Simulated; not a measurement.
Au17+, configuration [Kr] 4d10 4f14 5s2 (the NIST ground configuration). Calculated with a radial shooting solver on a logarithmic mesh with Libxc functionals: Dirac Kohn-Sham, PBE, spin-unpolarised, spherical densities, finite nucleus; Fermi nuclear charge, rms radius 5.4371 fm.

Spin-orbit splittings of the eigenvalues, e(l+1/2) - e(l-1/2), with zeta = 2 splitting/(2l+1) and mean radii in bohr:

| shell | occ. | splitting (eV) | zeta (eV) | <r> j=l-1/2 | <r> j=l+1/2 |
|---|---|---|---|---|---|
| 2p | 6 | 1836 | 1224 | 0.05797 | 0.06652 |
| 3p | 6 | 405.8 | 270.5 | 0.1734 | 0.1891 |
| 3d | 10 | 87.34 | 34.94 | 0.1646 | 0.1694 |
| 4p | 6 | 98.05 | 65.36 | 0.4077 | 0.4408 |
| 4d | 10 | 18.46 | 7.384 | 0.4471 | 0.4576 |
| 4f | 14 | 4.081 | 1.166 | 0.4721 | 0.4776 |

Cost: the run behind this took 0.17 s (wall time) on one thread (processor not recorded).
